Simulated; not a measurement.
A set of 12 reactions (ligand exchange), with CCSD(T)/CBS values in kJ/mol:

```tsv
reaction	ΔE
`OBOBF` + `OCF` → `FBOCF` + `OBO`	-14.7
`CC(C)(C)[O][In]([F])[Cl]` + `O=C/C=C\O` → `[F][In-]1([Cl])[O]C=CC=[O+]1` + `CC(C)(C)O`	-109.0
`[NH2][Zr]([NH2])([F])[F]` + HI → `[NH2][Zr]([NH2])([F])[I]` + H–F	8.7
`N[C](=O)[GeH2][Cl]` + `O[SiH](S)Cl` → `O[SiH](Cl)[S][GeH2][Cl]` + `NC=O`	-67.6
`CB(N)[SiH2][SiH3]` + PH₃ → `CB(N)P` + `[SiH3][SiH3]`	-22.2
`CCOBS` + H–F → `CCOBF` + H₂S	-71.5
`COB(F)Cl` + HBr → `COB(F)Br` + HCl	7.2
`C[O][GeH]([OH])[Cl]` + HCl → `[OH][GeH]([Cl])[Cl]` + CH₃OH	-29.5
`C[Si](N)(O)Cl` + H₂S → `C[Si](N)(S)Cl` + H₂O	43.4
`[GeH3][SeH]` + H₂Se → `[SeH][SeH]` + GeH₄	56.4
`CBCSC` + `NBN` → `CBNBN` + `CSC`	-117.8
`BSC(F)[SiH3]` + `N=CCl` → `B/N=C\Cl` + `FC([SiH3])S`	-21.5
```

Program: an electronic-structure code. Geometries: PBE0-D4/def2-TZVP. ΔE: electronic, gas phase. CCSD(T)/CBS adds triple-zeta CCSD(T) − MP2 to the extrapolated MP2 energy (def2 sets, frozen cores). This one scheme is used for every species. Double bonds are as drawn, so ΔE can hold a change between cis and trans. DFT in def2-TZVPP. B3LYP here is the variant with VWN-RPA as its local correlation; programs differ in this. Elements past krypton have def2 core potentials. For Br, Ge, I, In, Se, Zr outer-core shells are correlated without core-valence functions, which leaves a few kJ/mol of doubt a bond. Scalar relativity is left out up to krypton. Each species was taken in one conformer, which may not be the lowest.

Problem. Give the mean, mean absolute and largest difference (level minus CCSD(T)/CBS, kJ/mol) for: r2SCAN-D4, PBE0-D4, B3LYP-D4, ωB97X-V, ωB97M-V, B2PLYP, r2SCAN, PBE0, B3LYP, HF/def2-TZVPP, CCSD/def2-TZVPP, CCSD(T)/def2-TZVPP, HF/def2-QZVPP, MP2/def2-QZVPP. (Estimate.)

Solution. The calculation gave: 
| level | mean | mean absolute | largest |
| --- | --- | --- | --- |
| r2SCAN-D4 | 0.6 | 4.8 | 12.6 |
| PBE0-D4 | -0.6 | 4.1 | -9.3 |
| B3LYP-D4 | -0.1 | 5.9 | 15.1 |
| ωB97X-V | 1.3 | 4.2 | 19.1 |
| ωB97M-V | 0.4 | 4.2 | 14.8 |
| B2PLYP | 0.2 | 5.3 | 12.5 |
| r2SCAN | 0.6 | 5.3 | 13.9 |
| PBE0 | -0.4 | 4.3 | -11.4 |
| B3LYP | 0.5 | 8.9 | 23.1 |
| HF/def2-TZVPP | -4.3 | 12.1 | -42.7 |
| CCSD/def2-TZVPP | 0.6 | 3.6 | 8.9 |
| CCSD(T)/def2-TZVPP | 1.0 | 2.6 | 5.3 |
| HF/def2-QZVPP | -4.4 | 12.3 | -42.7 |
| MP2/def2-QZVPP | -1.1 | 3.3 | -10.9 |

The largest T1 diagnostic in the set is 0.018, for `O=C/C=C\O` (customary mark 0.02).

CCSD(T)/CBS is a level of theory with its own doubt, and the functionals carry their triple-zeta basis error, so these figures describe this set and don't rank the functionals.

Wall-clock times of runs on species here (2 to 17 atoms): PBE0-D4/def2-TZVPP single point (45 runs), 0.15 to 11 s each on 2 to 4 threads, plus one NVIDIA H100 GPU for 3 of the runs; B97M-V/def2-TZVPP single point (39 runs), 0.45 to 28 s each on 2 to 4 threads, plus one NVIDIA H100 GPU for 2 of the runs; MP2/def2-QZVPP single point (32 runs), 4.3 to 50 s each on 2 to 4 threads, plus one NVIDIA H100 GPU for 4 of the runs; PBE0-D4/def2-TZVP vibrational analysis (36 runs), 0.8 s to 3.9 min each on 2 to 4 threads, plus one NVIDIA H100 GPU for one of the runs. They ran on various AMD EPYC, Arm Neoverse and Intel Xeon processors (where recorded). Some hosts and some GPUs were shared with other jobs. The program was a development build.
